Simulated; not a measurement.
Reaction (isomerisation): `CB(C)N` → `BN(C)C`

Isolated molecules relaxed with PBE0-D4/def2-TZVP; ΔE leaves out vibrations. CCSD(T)/CBS is the MP2 limit (def2-TZVPP, def2-QZVPP) plus CCSD(T) − MP2 in def2-TZVPP, frozen cores. Functionals use def2-TZVPP. One conformer a species, not always the lowest.

```json
{"level": "r2SCAN0-D4", "ΔE (eV)": "1.52"}
{"level": "CCSD(T)/def2-TZVPP", "ΔE (eV)": "1.40"}
```

Question: What does CCSD(T)/CBS give? (Estimate.)

Answer: the program gave: +1.44 eV. The listed levels differ from it by 0.08, -0.04 eV.

Largest T1 diagnostic among the species: 0.012.

At CCSD(T), def2-SVP lies −0.20 eV from the extrapolated value and def2-TZVPP −0.04 eV. Leaving LDA and LC-ωPBE aside and taking each functional with its dispersion term where it has one, the values, not all of them listed here, spread over 0.21 eV, from BLYP-D4 to B97M-V.

CCSD(T)/CBS has its own doubt, a few kJ/mol and more with outer-core shells, so smaller differences from it don't rank the levels.

Wall-clock times of runs on species here (12 atoms): BLYP-D4/def2-TZVPP single point (2 runs), 3.1 to 4.9 s each; PBE0-D4/def2-TZVP vibrational analysis (2 runs), 3.2 to 5 min each. They ran on 2 threads (processor not recorded). The program was a development build.
